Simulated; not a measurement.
The structure below was handed to an optimiser as a first guess. Cl2H4O2Si2 (intended: SMILES O[Si@H](Cl)[Si@H](O)Cl), H10 moved onto Si2.

```xyz
10

O     -2.0130    -0.0659    -0.6437
Si    -0.8259    -0.1481     0.5932
Cl    -0.8035     1.6492     1.6674
Si     1.1845    -0.4904    -0.3193
O      2.3711    -0.5770     0.9180
Cl     1.6357     1.0897    -1.6172
H     -1.7485     0.7133    -1.1947
H     -1.1425    -1.2587     1.5031
H      1.1685    -1.7533    -1.0719
H      0.1736     0.8412     0.1652
```
Charge 0, spin multiplicity 1.

Method: PBE0/def2-TZVP, restricted.

After 99 energy evaluations the energy has fallen by 663.5 kJ/mol and it rearranges, SMILES O[Si@H](Cl)O[SiH2]Cl. Against the start: No longer counted as bonds: Si2–Si4 (2.23 → 3.10 Å), Si2–H10 (1.47 → 4.12 Å). Newly counted as bonds: Si2–O5 (3.24 → 1.63 Å), Si4–H10 (1.74 → 1.48 Å). The end point (C1): minimum.

Final geometry:
```xyz
10

O     -2.0725     0.7543     0.3375
Si    -0.9616    -0.1973     1.0372
Cl     0.1136     0.8553     2.4322
Si     1.3283    -0.4432    -1.0353
O      0.0978    -0.8081    -0.0371
Cl     0.9750     1.3773    -1.9269
H     -1.7889     1.5507    -0.1162
H     -1.6741    -1.2985     1.6905
H      2.5936    -0.3263    -0.2836
H      1.3889    -1.4642    -2.0982
```

The intended structure (SMILES O[Si@H](Cl)[Si@H](O)Cl) lies 128.8 kJ/mol higher at this level. Bonds are judged by distance (1.2 times the sum of covalent radii, 1.32 for bridging hydrogen, 1.5 where pieces are held stiffly; atoms across a flat four-ring of two O, N, S or halogen bridges, and doubly bridged s-block atoms, are not joined).
